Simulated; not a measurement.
Calculated with an electronic-structure code (gas phase, PBE0-D4/def2-TZVP geometries, no zero-point term in ΔE). CCSD(T)/CBS adds triple-zeta CCSD(T) − MP2 to the extrapolated MP2 energy (def2 sets, frozen cores). This one scheme is used for every species. Functionals use def2-TZVPP. def2 core potentials past Kr. For Sb outer-core shells are correlated without core-valence functions, which leaves a few kJ/mol of doubt a bond. One conformer a species, not always the lowest.

`F[SiH2][SbH2]` + `NC[SiH3]` → `N[CH]([SiH3])[SbH2]` + `F[SiH3]`  (formal exchange of groups at the Sb–Si bond)

```json
{"level": "PBE", "ΔE (kcal/mol)": "15.4"}
{"level": "HF/def2-TZVPP", "ΔE (kcal/mol)": "15.6"}
{"level": "CCSD/def2-TZVPP", "ΔE (kcal/mol)": "12.1"}
{"level": "HF/def2-QZVPP", "ΔE (kcal/mol)": "15.5"}
```

(1) What does CCSD(T)/CBS give? (Estimate.)

Largest T1 diagnostic among the species: 0.013.

Answers

(1) Computed: +11.8 kcal/mol. The listed levels differ from it by 3.6, 3.8, 0.3, 3.7 kcal/mol.

In def2-TZVPP, CCSD(T) changes the Hartree–Fock value by −4.5 kcal/mol (the triples alone add −0.9 kcal/mol) and MP2 changes it by −5.6 kcal/mol. The D4 term adds −2.1 kcal/mol with B3LYP and −1.1 kcal/mol with PBE0; it sums over pairs of atoms, weighted by their polarisabilities, and B3LYP, whose exchange is more repulsive, gets the larger term.

B3LYP here is the variant with VWN-RPA as its local correlation; programs differ in this.

CCSD(T)/CBS has its own doubt, a few kJ/mol and more with outer-core shells, so smaller differences from it don't rank the levels.

Wall times of runs on species here (5 to 12 atoms): PBE0-D4/def2-TZVPP single point (4 runs), 0.55 to 2.8 s each on 2 to 4 threads; MP2/def2-QZVPP single point (3 runs), 13 to 20 s each on 2 to 4 threads; PBE0-D4/def2-TZVP relaxation (4 runs), 2.8 to 34 s each on 2 to 4 threads; PBE0-D4/def2-TZVP vibrational analysis (3 runs), 7.5 to 88 s each on 2 threads. They ran on Arm Neoverse V1 or Arm Neoverse V2 (where recorded). Some hosts were shared, so the times are rough. The program was a development build.
